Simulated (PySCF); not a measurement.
Lowest triplet excitation (TDA) (eV) of eight silicon and germanium compounds: TDA-PBE beside TDA-B3LYP, computed with PySCF for isolated molecules in the bases named; differences from unrounded values. The eight are the first of their class met in an unordered collection, after screening for sound electronic states; none was chosen by its value. Each molecule has one DFT geometry for both levels.

```csv
molecule,basis,TDA-B3LYP,TDA-PBE,difference
"C₂H₁₀O₂Si₂, SMILES C[C@@H](O[SiH3])[SiH2]O",def2-SVPD,5.94,[?],[?]
"C₂H₅ClFNSi, SMILES C/N=C/[Si@H](F)Cl",def2-SVPD,3.47,3.28,-0.19
"C4H10OSi, SMILES OC[C@H]1CC[SiH2]1",def2-SVPD,6.13,[?],[?]
"C₂H₈FNSi, SMILES C[C@@H](N)[SiH2]F",def2-SVPD,5.71,[?],[?]
"Si(OH)3(PH2) (H5O3PSi), SMILES O[Si](O)(O)P",def2-SVPD,5.74,5.43,-0.31
"C3H9FSi2, SMILES [SiH3][C@@]1(F)C[C@H]1[SiH3]",def2-SVPD,6.96,6.29,-0.67
"fluoro(silylmethyl)silane (CH₇FSi₂), SMILES F[SiH2]C[SiH3]",def2-SVPD,7.12,6.59,-0.52
"Si(F)(Br)(Me)(NH2) (CH₅BrFNSi), SMILES C[Si](N)(F)Br",def2-SVPD,6.33,5.85,-0.48
```

What belongs in the gaps? (The exact figures need the calculation; the answer reports its results.)


- C₂H₈FNSi, SMILES C[C@@H](N)[SiH2]F, TDA-PBE: 4.92
- C₂H₈FNSi, SMILES C[C@@H](N)[SiH2]F, difference: -0.79
- C₂H₁₀O₂Si₂, SMILES C[C@@H](O[SiH3])[SiH2]O, TDA-PBE: 5.24
- C₂H₁₀O₂Si₂, SMILES C[C@@H](O[SiH3])[SiH2]O, difference: -0.70
- C4H10OSi, SMILES OC[C@H]1CC[SiH2]1, TDA-PBE: 5.41
- C4H10OSi, SMILES OC[C@H]1CC[SiH2]1, difference: -0.72

TDA-PBE lies below TDA-B3LYP in 8 and above it in 0 of the eight; the mean signed difference is -0.55 and the largest -0.79 eV.
